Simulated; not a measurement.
All-electron atom: At2+ in [Hg] 6p3. All-electron calculation, scalar-relativistic Kohn-Sham, PBE, spin-polarised, spherical densities, finite nucleus; open shells are filled with parallel spins first (spin-orbit coupling, left out, can overturn this in heavy ions); Fermi nuclear charge, rms radius 5.5391 fm. Program: a radial shooting solver on a logarithmic mesh with Libxc functionals.

Unscreened Slater integrals over Kohn-Sham orbitals (eV). They are taken over the spin-up orbitals.

integral,value
"F0(6p,6p)",10.459
"F2(6p,6p)",5.7531
"F0(6p,6s)",11.445
"G1(6p,6s)",7.1808
"F0(6p,5d)",12.773
"F2(6p,5d)",4.1548
"G1(6p,5d)",1.4720
"G3(6p,5d)",1.3056
"F0(6p,5p)",13.107
"F2(6p,5p)",3.3049
"G0(6p,5p)",0.56412
"G2(6p,5p)",0.76925
"F0(6s,6s)",12.935
"F0(6s,5d)",15.259
"G2(6s,5d)",2.9885
"F0(6s,5p)",15.823
"G1(6s,5p)",1.2713
"F0(5d,5d)",21.861
"F2(5d,5d)",11.511
"F4(5d,5d)",7.7447
"F0(5d,5p)",24.087
"F2(5d,5p)",12.355
"G1(5d,5p)",15.198
"G3(5d,5p)",9.5092
"F0(5p,5p)",27.313
"F2(5p,5p)",14.752

Derived for the open shells (J is the average intra-shell exchange parameter used in DFT+U). 6p: J = F2/5 = 1.151 eV.

Run time: the run behind this took 0.38 s (wall time) on one thread (processor not recorded).
